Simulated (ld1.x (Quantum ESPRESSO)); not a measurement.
## Tl: ultrasoft pseudisation with PBE, scalar-relativistic reference atom.

ld1.x (Quantum ESPRESSO) 7.5 input, shortened:

```
&input
   title='Tl', zed=81., rel=1, dft='PBE', iswitch=3,
   config='[Xe] 4f14 5d10 6s1.5 6p1.5'
 /
 &inputp
   pseudotype=3, tm=.true., lloc=-2, rcloc=1.60,
   nlcc=.true.,
   which_augfun='PSQ', rmatch_augfun=2.00
 /
4
6S  1  0   1.50   0.00  2.25  2.45  0.0
6S  1  0   0.00   2.85  2.25  2.45  0.0
6P  2  1   1.50   0.00  1.75  2.15  0.0
6P  2  1   0.00   4.65  1.75  2.15  0.0
 &test
   configts(1)='6s1.5 6p1.5'
 /
```

All-electron outer shells of the reference configuration (PBE, scalar-relativistic, ld1.x):

```json
{"shell": "5p", "level (eV)": "-77.10", "outermost node (bohr)": "0.50", "outermost maximum (bohr)": "0.91"}
{"shell": "5d", "level (eV)": "-16.43", "outermost node (bohr)": "0.53", "outermost maximum (bohr)": "1.11"}
{"shell": "6s", "level (eV)": "-10.19", "outermost node (bohr)": "1.04", "outermost maximum (bohr)": "2.05"}
{"shell": "6p", "level (eV)": "-2.79", "outermost node (bohr)": "1.23", "outermost maximum (bohr)": "2.87"}
```

(1) Estimate the cutoffs (Ry, on a coarse ladder) from which the occupation-weighted sum of valence levels, in a spherical-Bessel basis at the reference potential, stays within 10 and 1 mRy of its value at 400 Ry.

(2) What does a ghost test show?

(3) Is the overlap operator S = 1 + Σ q|β⟩⟨β| positive definite (Bessel basis up to 400 Ry)?

Answers

(1) 8 Ry and 12 Ry.

(2) Ghost state, extra bound levels that the all-electron valence spectrum of the same l lacks: d at -2.43 eV. A true bound ghost makes a file unfit for plane-wave use.

(3) Yes: its lowest eigenvalue is 0.58 (s channel).

Its largest configuration-test error is -9.2 meV (6s2 6p1). Test run stopped at test 3 of 7 (negative rho).

The run behind this took 1.1 s (wall time) on one thread (processor not recorded).
